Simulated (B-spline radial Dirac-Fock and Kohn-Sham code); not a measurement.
# Cf⁴⁺ 6p1/2: cross section and angular parameters

System: Cf⁴⁺, configuration [Rn] 5f8; threshold 83.58 eV (orbital energy of the model). These are calculated numbers from a radial finite-basis atomic code; the model is Dirac-Hartree-Slater photoionisation with a Latter tail; cross sections with all multipoles, angular parameters from the dipole term and its interference with E2.

The run's input, task.json:

```json
{"items": [{
  "Z": 98,
  "q": 4,
  "cfg": [[1, 0, 2], [2, 0, 2], [2, 1, 6], [3, 0, 2], [3, 1, 6], [3, 2, 10], [4, 0, 2], [4, 1, 6], [4, 2, 10], [4, 3, 14], [5, 0, 2], [5, 1, 6], [5, 2, 10], [5, 3, 8], [6, 0, 2], [6, 1, 6]],
  "A": 251,
  "rrms": 5.8435,
  "do": "xps",
  "hv": [55.5, 60, 62.8, 75.7, 76.7, 100, 152.0, 200, 224.0, 359.0, 400, 444.0, 504.0, 544.0, 600, 658.0, 765.0, 972.0, 1030.0, 1253.6, 1540.0, 1700.0, 3580.0, 3750.0, 3830.0, 4000, 4760.0, 5414.7, 13000.0, 13700.0]
}]}
```

Command: `python xray2_run.py task.json out`

```tsv
hν (eV)	σ (kb)	β	γ	δ
100	523	1.844	0.272	-0.010
152	157	1.353	0.361	-0.005
200	68.5	0.910	0.303	0.008
224	49.6	0.725	0.249	0.016
359	15.3	0.098	0.031	0.047
400	12.2	0.020	0.011	0.052
444	9.92	-0.005	0.017	0.054
504	?	?	?	?
544	6.95	0.089	0.110	0.050
600	5.96	0.184	0.184	0.044
658	5.21	0.291	0.263	0.038
765	4.27	0.489	0.396	0.027
972	3.22	0.814	0.577	0.009
1030	3.02	0.888	0.611	0.005
1253.6	2.42	1.112	0.682	-0.005
1540	1.92	1.302	0.687	-0.013
1700	1.71	1.377	0.666	-0.015
3580	0.648	1.683	0.245	-0.018
3750	0.606	1.691	0.216	-0.017
3830	0.588	1.695	0.203	-0.017
4000	0.552	1.701	0.178	-0.017
4760	0.426	1.719	0.089	-0.016
5414.7	0.348	1.726	0.042	-0.016
13000	0.0740	1.668	0.332	-0.010
13700	0.0667	1.660	0.387	-0.009
```

Q: Give the values at 504 eV.

A: σ = 7.90 kb, β = 0.035, γ = 0.063, δ = 0.053.
